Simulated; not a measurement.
Results of a calculation; reference values are marked as such.
Exchange energies: the exact (Fock) value of the Kohn-Sham orbitals and density-functional approximations, as 100 (|E| - |E exact|)/|E exact|, negative where the magnitude is too small. Species: Rf4+ [Rn] 5f14; Eu [Xe] 4f7 6s2; Am+ [Rn] 5f7 7s1. Level of theory: non-relativistic Kohn-Sham, LDA (Slater exchange, Perdew-Wang correlation), spin-polarised, spherical densities, point nucleus (a radial shooting solver on a logarithmic mesh with Libxc functionals). Every spin shell is full or empty, so the densities are truly spherical. Functionals are evaluated on that one density, not self-consistently.

functional	Rf4+	Eu	Am+
exact (hartree)	-527.015	-230.211	-454.573
LDA	-3.35	-4.19	-3.51
revPBE	-0.24	-0.12	-0.25
PW86	-0.46	-0.13	-0.44
OPTX	+2.22	+1.69	+2.10
AM05	-3.20	-3.93	-3.34
SOGGA	-1.60	-1.89	-1.67
APBE	+0.21	+0.44	+0.22
SCAN	0.00	+0.22	+0.02
r2SCAN	-0.23	-0.04	-0.22
MS2	-0.67	-0.50	-0.67
Tao-Mo	-0.81	-0.69	-0.82
TASK	-1.61	-1.99	-1.70

Time and hardware: 3 timed runs behind this needed 0.38 to 0.48 s of wall time each, on one thread (processor not recorded).
